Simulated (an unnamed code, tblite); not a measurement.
Cost and result up the ladder for Ga(SeMe2)H3 (C₂H₉GaSe) (13 atoms). Charge 0, multiplicity 1. Geometry: PBE0-D4/def2-SVP.

Cartesian coordinates in Å:
```
Ga 0.5921 -0.5357 -1.9642
Se -0.4633 0.9936 -0.1303
C 1.0007 0.9276 1.1381
C -1.5876 -0.3540 0.6919
H 1.3842 -0.0997 1.1971
H 0.6599 1.2830 2.1193
H 1.7863 1.5916 0.7542
H -1.0239 -1.2922 0.7817
H -1.9346 -0.0020 1.6721
H -2.4462 -0.5034 0.0242
H 1.7051 0.4489 -2.4973
H -0.7037 -0.7795 -2.8335
H 1.0309 -1.6783 -0.9533
```

The unnamed code on 2 threads of AMD EPYC 7R13 on a shared host; xTB runs through tblite. Times are rough, summed over both states, and most runs start from the orbitals of an earlier one. PBE0-D4/def2-TZVP serves as the yardstick here, not as an exact answer. The other state is a triplet.

The xTB rows come from tblite.

xTB has no spin-polarisation term.

```csv
level,functions,wall time
GFN2-xTB,35,-
GFN1-xTB,44,-
PBE-D4/def2-TZVP,212,12 s
PBE0-D4/def2-TZVP,212,23 s
r2SCAN-D4/def2-TZVP (with forces),212,26 s
```

(1) Estimate what each level gives for the vertical triplet (eV).

## Answers

(1) 
| level | vertical triplet (eV) | difference from PBE0-D4/def2-TZVP (eV) |
| --- | --- | --- |
| GFN2-xTB | 4.60 | -0.64 |
| GFN1-xTB | 4.84 | -0.40 |
| PBE-D4/def2-TZVP | 5.06 | -0.18 |
| PBE0-D4/def2-TZVP | 5.24 | 0.00 |
| r2SCAN-D4/def2-TZVP (with forces) | 5.17 | -0.07 |
